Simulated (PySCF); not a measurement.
ClTl, triplet, at a GFN2-xTB geometry (such geometries of metal compounds can be far from the true shape) (a higher spin typed on purpose: for a closed-shell molecule this is an excited state) (core potentials on Tl); WB97X/def2-SVPD, TDA (PySCF).

A correct input:

The PySCF input:
```python
from pyscf import gto, scf, dft, tdscf

mol = gto.M(
    atom='''
Tl   -0.00000000   -0.00000000   -0.52953297
Cl    0.00000000    0.00000000    2.52306884
''',
    basis='def2-svpd',
    ecp={'Tl': 'def2-svpd'},
    spin=2,
    verbose=4,
)

mf = dft.UKS(mol)
mf.xc = 'wb97x'
mf.kernel()
td = mf.TDA()
td.nstates = 5
td.kernel()
td.analyze(verbose=3)
```

It converges to -632.52025 Eh.

Edit:
```diff
 td.nstates = 5
+td.analyze()
 td.kernel()
```

### Question
Predict the outcome of the edited job.

### Answer
td.analyze() was called ahead of td.kernel(). The run stops with an error: `TypeError: unsupported operand type(s) for *: 'NoneType' and 'float'`.

Edit:
```diff
 mf.xc = 'wb97x'
+mf.max_cycle = 2
 mf.kernel()
```

### Question
Predict the outcome of the edited job.

### Answer
The response ran on an unconverged SCF. The run stops with an error: `RuntimeError: Not enough eigenvalues`.

Edit:
```diff
 td = mf.TDA()
-td.nstates = 5
+td.nstate = 5
 td.kernel()
```

### Question
Predict the outcome of the edited job.

### Answer
td.nstate is no attribute, so the default of three states ran. The run ends without an error and gives excitation energies of 0.53, 2.54, 3.00 eV, where the correct input gives 0.53, 2.54, 3.00, 4.02, 4.04 eV.

Edit:
```diff
 td.nstates = 5
+td.max_cycle = 1
 td.kernel()
```

### Question
What does the program do after this edit?

### Answer
td.max_cycle is too small. The run doesn't converge: `TD-SCF states [0, 1, 2, 3, 4] not converged.`. Its first four values are 0.05, 0.69, 1.20, 2.63 eV. Unconverged TDA values are upper bounds to the lowest roots, so the converged runs above skipped low-lying roots: their lists are not the complete set of lowest states.
